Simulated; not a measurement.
An input meant for `Cn1cccc1-c1ccc(-c2ccc(-c3cccn3C)n2C)n1C` (charge 0, singlet).

```yaml
crystal:
  periodic: [false, false, false]
  atoms:
    - {symbol: C, position_ang: [-5.728160, -0.982707, 0.007577]}
    - {symbol: N, position_ang: [-5.275093, 0.394115, -0.002777]}
    - {symbol: C, position_ang: [-6.092141, 1.477929, -0.239461]}
    - {symbol: C, position_ang: [-5.320917, 2.634553, -0.200748]}
    - {symbol: C, position_ang: [-3.985457, 2.235009, 0.077352]}
    - {symbol: C, position_ang: [-3.970165, 0.837197, 0.203054]}
    - {symbol: C, position_ang: [-2.874635, -0.071884, 0.507823]}
    - {symbol: C, position_ang: [-2.823456, -1.171330, 1.378786]}
    - {symbol: C, position_ang: [-1.513494, -1.707722, 1.324345]}
    - {symbol: C, position_ang: [-0.772286, -0.934421, 0.424147]}
    - {symbol: C, position_ang: [0.602094, -1.134273, -0.020175]}
    - {symbol: C, position_ang: [1.184333, -2.294445, -0.542400]}
    - {symbol: C, position_ang: [2.560033, -2.030690, -0.753373]}
    - {symbol: C, position_ang: [2.810505, -0.708280, -0.355346]}
    - {symbol: C, position_ang: [4.583168, 1.386504, -0.784137]}
    - {symbol: C, position_ang: [4.283168, 1.386504, -0.784137]}
    - {symbol: C, position_ang: [5.672772, 1.645515, -0.634719]}
    - {symbol: C, position_ang: [6.253294, 0.481263, -0.143210]}
    - {symbol: N, position_ang: [5.269028, -0.469377, 0.017272]}
    - {symbol: C, position_ang: [5.499259, -1.803116, 0.536048]}
    - {symbol: N, position_ang: [1.607369, -0.175619, 0.097032]}
    - {symbol: C, position_ang: [1.451716, 1.106724, 0.754857]}
    - {symbol: N, position_ang: [-1.617232, 0.056184, -0.073928]}
    - {symbol: C, position_ang: [-1.281933, 0.957930, -1.158257]}
    - {symbol: H, position_ang: [-4.906728, -1.649866, -0.314717]}
    - {symbol: H, position_ang: [-6.057801, -1.306022, 1.018257]}
    - {symbol: H, position_ang: [-6.579147, -1.094280, -0.691823]}
    - {symbol: H, position_ang: [-7.163151, 1.337342, -0.424053]}
    - {symbol: H, position_ang: [-5.686636, 3.656353, -0.352318]}
    - {symbol: H, position_ang: [-3.118364, 2.891023, 0.210626]}
    - {symbol: H, position_ang: [-3.643383, -1.503128, 2.024750]}
    - {symbol: H, position_ang: [-1.112194, -2.551736, 1.895654]}
    - {symbol: H, position_ang: [0.637855, -3.216368, -0.768698]}
    - {symbol: H, position_ang: [3.297112, -2.704614, -1.202997]}
    - {symbol: H, position_ang: [3.526390, 2.072852, -1.179321]}
    - {symbol: H, position_ang: [6.199160, 2.578683, -0.864739]}
    - {symbol: H, position_ang: [7.294039, 0.253172, 0.113164]}
    - {symbol: H, position_ang: [6.343581, -1.777793, 1.251776]}
    - {symbol: H, position_ang: [5.742103, -2.528329, -0.270038]}
    - {symbol: H, position_ang: [4.593592, -2.163067, 1.059442]}
    - {symbol: H, position_ang: [1.268707, 1.930807, 0.034012]}
    - {symbol: H, position_ang: [0.595363, 1.051989, 1.453892]}
    - {symbol: H, position_ang: [2.372910, 1.350587, 1.317585]}
    - {symbol: H, position_ang: [-2.170329, 1.116114, -1.798914]}
    - {symbol: H, position_ang: [-0.467292, 0.511523, -1.759957]}
    - {symbol: H, position_ang: [-0.948709, 1.951562, -0.792373]}
basis:
  gaussian: {orbitals: def2-mTZVP, fitting: {mean_field: def2-universal-jkfit}, nuclear_model: gaussian}
magnetization: {spin_polarized: true, initial_magnetization: 0}
hamiltonian: {xc: {name: B2PLYP}}
scf: {omitted_lower_state_checks: [starts]}
output: {forces: true}
```

```sh
$ dft run in.yaml --threads 2 --pin off --events-out ev --progress --plain --max-ram 22528MiB --backend cuda --devices 0, --max-vram 18GiB
```

It prints (some lines left out):

```
Functional definition: B2PLYP
2204 factors; integrals over basis functions are off by at most 4.0e-1 eV
mean field evaluation 1: about -26526.1301 eV, gradient 8.6e1 eV
mean field evaluation 2: about -26526.1174 eV, gradient 8.6e1 eV
mean field evaluation 4: about -26548.7234 eV, gradient 4.3e1 eV
mean field evaluation 8: about -26558.7254 eV, gradient 4.6e-1 eV
mean field evaluation 16: about -26558.7319 eV, gradient 3.7e-2 eV
mean field -26560.92730798 eV, -976.0960749250 hartree, gradient 2.8e-6 eV, S^2 1.031737; 0 other end points of the search recorded, 0 dependent functions left out
24 core orbitals not correlated: weight in the atoms' cores, before any rotation towards them, 0.993 or more for the frozen orbitals, at most 0.002 for the correlated occupied ones
reference -26560.92768436 eV, -976.0960887570 hartree; 61, 61 occupied and 437, 437 virtual orbitals, 2204 factors
second order -110.79456272 eV of doubles, -0.00000000 eV of singles
Total energy: -26590.84221630 eV, -977.1954275287 hartree
Atom 0 force    -0.213601    -0.745320    -0.009551 eV/Å
Atom 1 force     0.145741     0.320928    -0.020277 eV/Å
Atom 2 force    -0.132204     0.274384    -0.056169 eV/Å
Atom 3 force    -0.159459    -0.106387    -0.039249 eV/Å
Atom 4 force     0.055001    -0.188711     0.124089 eV/Å
Atom 5 force    -0.068574     0.456972    -0.033611 eV/Å
Atom 6 force     0.028363    -0.392683     0.224241 eV/Å
Atom 7 force    -0.051872     0.231682    -0.041135 eV/Å
Atom 8 force     0.178864     0.086180    -0.076829 eV/Å
Atom 9 force    -0.220126    -0.172972     0.291860 eV/Å
Atom 10 force    -0.008311    -0.560555    -0.185267 eV/Å
Atom 11 force    -0.348822     0.387116     0.045652 eV/Å
Atom 12 force     0.849409     0.488191    -0.097640 eV/Å
Atom 13 force    -1.543332    -1.039975    -0.376336 eV/Å
Atom 14 force  3110.530100    -4.613259    -1.416135 eV/Å
Atom 15 force -3137.036423    -6.949405     0.046156 eV/Å
Atom 16 force    35.511252     7.157261     4.015004 eV/Å
Atom 17 force    -2.283248    -2.514541     0.919523 eV/Å
Atom 18 force     1.938544     0.495012    -0.030179 eV/Å
Atom 19 force     0.600147     0.188408     0.173940 eV/Å
Atom 20 force     0.562540    -0.212803     0.067145 eV/Å
Atom 21 force    -0.077020     0.661329     0.278311 eV/Å
Atom 22 force    -0.090025    -0.252985     0.252301 eV/Å
Atom 23 force     0.141376     0.443184    -0.650156 eV/Å
Atom 24 force    -0.504599     0.416077     0.167654 eV/Å
Atom 25 force     0.193746     0.226895    -0.579494 eV/Å
Atom 26 force     0.487345     0.095695     0.396943 eV/Å
Atom 27 force     0.639842     0.093129     0.115211 eV/Å
Atom 28 force     0.207387    -0.608528     0.087373 eV/Å
Atom 29 force    -0.498510    -0.377926    -0.081966 eV/Å
Atom 30 force     0.470661     0.185314    -0.364667 eV/Å
Atom 31 force    -0.232072     0.488448    -0.315343 eV/Å
Atom 32 force     0.319388     0.508874     0.071817 eV/Å
Atom 33 force    -0.422390     0.351392     0.351303 eV/Å
Atom 34 force    -8.250123     6.372708    -3.501970 eV/Å
Atom 35 force    -0.799728    -0.743868     0.053716 eV/Å
Atom 36 force    -0.146723     0.430232    -0.083471 eV/Å
Atom 37 force    -0.248229    -0.315679    -0.191308 eV/Å
Atom 38 force    -0.148547     0.306029     0.414335 eV/Å
Atom 39 force     0.595366     0.227554    -0.298369 eV/Å
Atom 40 force     0.085522    -0.508334     0.348454 eV/Å
Atom 41 force     0.566462     0.074651    -0.332473 eV/Å
Atom 42 force    -0.490235    -0.202834    -0.209825 eV/Å
Atom 43 force     0.535441    -0.119449     0.375941 eV/Å
Atom 44 force    -0.475557     0.247455     0.354374 eV/Å
Atom 45 force    -0.192768    -0.588886    -0.183919 eV/Å
Dipole moment:     0.126006     0.232573    -0.106097 e Å
Checks for a lower state left out: starts
```

In this input one atom was put on top of another. The run converged. The result belongs to that input, not to the species as meant.

Correlated methods freeze 24 core orbitals. The unrestricted singlet has broken spin symmetry (⟨S²⟩ up to 1.03).

The calculation behind this (46 atoms in its input) took 25 s of wall time on one NVIDIA H100 GPU, with 2 threads of AMD EPYC 7R13. The host and GPU were shared, so the time is rough. The program was a development build.
